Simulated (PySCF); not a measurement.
## The potential of point charges around `C[SiH2]NC(=O)C/C=C\[SiH3]`

Species: `C[SiH2]NC(=O)C/C=C\[SiH3]`. Coordinates (GFN2-xTB, Å) and charges (e) from the PBE0/pcSseg-1 density (PySCF):

```csv
atom,x,y,z,Mulliken,IAO,Hirshfeld,ESP-fitted
C1,-2.996,1.558,0.034,-0.6334,-0.7282,-0.2140,-0.5373
Si2,-2.599,-0.220,-0.483,+0.7616,+0.8981,+0.3848,+0.7167
N3,-0.899,-0.558,-0.177,-0.6270,-0.6036,-0.2013,-0.7028
C4,-0.478,-0.572,1.102,+0.4095,+0.4449,+0.1816,+0.6120
O5,-1.254,-0.384,2.015,-0.4347,-0.4962,-0.2697,-0.5312
C6,1.016,-0.801,1.302,-0.1886,-0.3184,-0.0758,-0.1427
C7,1.730,0.449,0.904,-0.1398,-0.0978,-0.0225,-0.0934
C8,2.443,0.612,-0.206,-0.4107,-0.4516,-0.1502,-0.3661
Si9,2.810,-0.676,-1.526,+0.4861,+0.5817,+0.3099,+0.4005
H10,-4.014,1.830,-0.227,+0.1363,+0.1569,+0.0435,+0.1195
H11,-2.328,2.267,-0.450,+0.1380,+0.1563,+0.0424,+0.1309
H12,-2.883,1.677,1.108,+0.1621,+0.1734,+0.0436,+0.1603
H13,-3.394,-1.221,0.221,-0.0764,-0.1243,-0.0761,-0.1278
H14,-2.668,-0.400,-1.938,-0.1209,-0.1419,-0.0869,-0.1633
H15,-0.212,-0.713,-0.897,+0.2130,+0.2710,+0.1140,+0.3488
H16,1.186,-1.015,2.359,+0.1555,+0.1742,+0.0580,+0.0971
H17,1.339,-1.647,0.693,+0.1509,+0.1459,+0.0454,+0.0641
H18,1.594,1.274,1.596,+0.1175,+0.1526,+0.0522,+0.1327
H19,2.878,1.592,-0.367,+0.1324,+0.1590,+0.0434,+0.1597
H20,3.859,-0.149,-2.399,-0.0744,-0.1047,-0.0709,-0.0825
H21,1.608,-0.940,-2.334,-0.0873,-0.1320,-0.0773,-0.1095
H22,3.253,-1.941,-0.934,-0.0697,-0.1151,-0.0733,-0.0857
```

Points outside the species (Å): A (-5.9, -2.9, 0.2); B (-4.4, -2.6, -4.3); C (8.3, 1.4, 1.0); D (6.9, 4.6, -3.0).

Q: Find the potential V = 14.3996 V·Å × Σ q/r of each set of charges at these points.

A: In volts:

| point | nearest atom | distance (Å) | Mulliken | IAO | Hirshfeld | ESP-fitted |
| --- | --- | --- | --- | --- | --- | --- |
| A | H13 | 3.02 | +0.052 | +0.043 | -0.049 | -0.109 |
| B | H14 | 3.66 | +0.125 | +0.186 | +0.048 | +0.018 |
| C | H19 | 5.59 | +0.018 | +0.021 | +0.042 | +0.053 |
| D | H19 | 5.67 | +0.026 | +0.050 | +0.044 | +0.072 |

Q: How far are the other sets from the ESP-fitted one at these points?

A: Root-mean-square difference: Hirshfeld 0.037 V, Mulliken 0.101 V, IAO 0.115 V. The ESP scheme fits charges at the nuclei, held to the total charge, to the electrostatic potential on points at 1.4 to 2.0 times the van der Waals radii.

Q: What energy would a point charge of -2 e have at A in the field of the ESP charges, leaving out polarisation?

A: +0.218 eV = +21.0 kJ/mol, a repulsion.

One conformer (not necessarily the lowest) at the GFN2-xTB geometry, without solvent, vibrations or thermal averaging.

Conformer computed: `[CH3:1][SiH2:2][NH:3][C:4](=[O:5])[CH2:6]/[CH:7]=[CH:8]\[SiH3:9]`: C1–Si2–N3–C4 66°, Si2–N3–C4–O5 1°, N3–C4–C6–C7 73°, C4–C6–C7–C8 -106°.

The PBE0/pcSseg-1 NMR shielding run behind this (22 atoms in its input) took 59 s of wall time on one thread of Arm Neoverse V1, with a peak memory of 0.97 GiB. The host was shared, so the time is rough.
